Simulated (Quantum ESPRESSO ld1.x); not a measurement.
The run below uses ld1.x (Quantum ESPRESSO 7.5).

```
 &input
    atom='Lr',
    iswitch=1,
    rel=1,
    dft='PBE',
    config='[Rn] 5f13 6d1 7s2',
    verbosity='high',
    prefix='ld1',
    max_out_wfc=37,
    file_charge='ld1.rho',
 /
```

Command: `OMP_NUM_THREADS=1 ld1.x < ld1.in > ld1.out`

Standard output:

```
     Program LD1 v.7.5 starts

     --------------------------- All-electron run ----------------------------

     scalar relativistic calculation

     atomic number is103.00
     dft =PBE   lsd =0 sic =0 latt =0  beta=0.20 tr2=1.0E-14
     Exchange-correlation= PBE
                           (   1   4   3   4   0   0   0)
     mesh =2155 r(mesh) =  99.21319 a.u. xmin = -8.00 dx = 0.00800
     1 Ry =  13.60569312 eV, c = 137.03599908

     n l     nl                  e(Ry)          e(Ha)          e(eV)
     1 0     1S 1( 2.00)  -11345.643852261   -5672.821926130-154365.3485366
     2 0     2S 1( 2.00)   -2220.733174650   -1110.366587325 -30214.6140823
     2 1     2P 1( 6.00)   -1752.306144336    -876.153072168 -23841.3396574
     3 0     3S 1( 2.00)    -580.808134019    -290.404067010  -7902.2972348
     3 1     3P 1( 6.00)    -454.208972024    -227.104486012  -6179.8278871
     4 0     4S 1( 2.00)    -158.089326735     -79.044663368  -2150.9148656
     4 1     4P 1( 6.00)    -117.030586161     -58.515293080  -1592.2822413
     3 2     3D 1(10.00)    -364.675292500    -182.337646250  -4961.6601193
     5 0     5S 1( 2.00)     -37.815883187     -18.907941594   -514.5113018
     5 1     5P 1( 6.00)     -24.545542651     -12.272771326   -333.9591209
     4 2     4D 1(10.00)     -82.902026273     -41.451013137  -1127.9395287
     6 0     6S 1( 2.00)      -6.143414062      -3.071707031    -83.5854065
     5 2     5D 1(10.00)     -12.670800611      -6.335400306   -172.3950247
     4 3     4F 1(14.00)     -49.066405161     -24.533202580   -667.5824513
     6 1     6P 1( 6.00)      -3.018634730      -1.509317365    -41.0706178
     5 3     5F 1(13.00)      -1.843003504      -0.921501752    -25.0753401
     6 2     6D 1( 1.00)      -0.695369727      -0.347684864     -9.4609871
     7 0     7S 1( 2.00)      -0.906351835      -0.453175917    -12.3315449

     final scf error:  9.0E-15 reached in  35 iterations

     Etot =  -75097.142662 Ry,  -37548.571331 Ha,-1021748.677474 eV

     Ekin =   94102.813484 Ry,   47051.406742 Ha, 1280334.002277 eV
     Encl = -195371.802573 Ry,  -97685.901286 Ha,-2658168.790688 eV
     Eh   =   27336.130092 Ry,   13668.065046 Ha,  371926.997198 eV
     Exc  =   -1164.283666 Ry,    -582.141833 Ha,  -15840.886262 eV

     normalization and overlap integrals

     s(1S/1S) =  1.000000  <r> =   0.0114  <r2> =    0.0002  r(max) =   0.0065
     s(1S/2S) = -0.072888
     s(1S/3S) = -0.031442
     s(1S/4S) = -0.016199
     s(1S/5S) = -0.008525
     s(1S/6S) = -0.003875
     s(1S/7S) = -0.001309
     s(2S/2S) =  1.000000  <r> =   0.0478  <r2> =    0.0027  r(max) =   0.0400
     s(2S/3S) = -0.021278
     s(2S/4S) = -0.010405
     s(2S/5S) = -0.005404
     s(2S/6S) = -0.002448
     s(2S/7S) = -0.000827
     s(2P/2P) =  1.000000  <r> =   0.0463  <r2> =    0.0026  r(max) =   0.0358
     s(2P/3P) = -0.015309
     s(2P/4P) = -0.007181
     s(2P/5P) = -0.003586
     s(2P/6P) = -0.001410
     s(3S/3S) =  1.000000  <r> =   0.1238  <r2> =    0.0176  r(max) =   0.1141
     s(3S/4S) = -0.007830
     s(3S/5S) = -0.003891
     s(3S/6S) = -0.001745
     s(3S/7S) = -0.000588
     s(3P/3P) =  1.000000  <r> =   0.1312  <r2> =    0.0200  r(max) =   0.1207
     s(3P/4P) = -0.006225
     s(3P/5P) = -0.002974
     s(3P/6P) = -0.001158
     s(4S/4S) =  1.000000  <r> =   0.2653  <r2> =    0.0794  r(max) =   0.2539
     s(4S/5S) = -0.002924
     s(4S/6S) = -0.001271
     s(4S/7S) = -0.000427
     s(4P/4P) =  1.000000  <r> =   0.2917  <r2> =    0.0966  r(max) =   0.2773
     s(4P/5P) = -0.002300
     s(4P/6P) = -0.000871
     s(3D/3D) =  1.000000  <r> =   0.1202  <r2> =    0.0169  r(max) =   0.0996
     s(3D/4D) = -0.004561
     s(3D/5D) = -0.001959
     s(3D/6D) = -0.000480
     s(5S/5S) =  1.000000  <r> =   0.5341  <r2> =    0.3189  r(max) =   0.5134
     s(5S/6S) = -0.000893
     s(5S/7S) = -0.000295
     s(5P/5P) =  1.000000  <r> =   0.6099  <r2> =    0.4174  r(max) =   0.5788
     s(5P/6P) = -0.000602
     s(4D/4D) =  1.000000  <r> =   0.3012  <r2> =    0.1042  r(max) =   0.2795
     s(4D/5D) = -0.001711
     s(4D/6D) = -0.000410
     s(6S/6S) =  1.000000  <r> =   1.1586  <r2> =    1.4991  r(max) =   1.0632
     s(6S/7S) = -0.000167
     s(5D/5D) =  1.000000  <r> =   0.7003  <r2> =    0.5565  r(max) =   0.6423
     s(5D/6D) = -0.000278
     s(4F/4F) =  1.000000  <r> =   0.2897  <r2> =    0.0972  r(max) =   0.2382
     s(4F/5F) = -0.000966
     s(6P/6P) =  1.000000  <r> =   1.4729  <r2> =    2.4430  r(max) =   1.2986
     s(5F/5F) =  1.000000  <r> =   0.9618  <r2> =    1.1141  r(max) =   0.7598
     s(6D/6D) =  1.000000  <r> =   2.4601  <r2> =    7.1169  r(max) =   1.8913
     s(7S/7S) =  1.000000  <r> =   3.0620  <r2> =   10.5176  r(max) =   2.6893

     ------------------------ End of All-electron run ------------------------
```

Run on one thread of a shared host, so times are rough (Intel(R) Xeon(R) Processor @ 2.60GHz): 0.64 s of CPU time, 1.2 s wall, 35 iterations on 2155 mesh points.
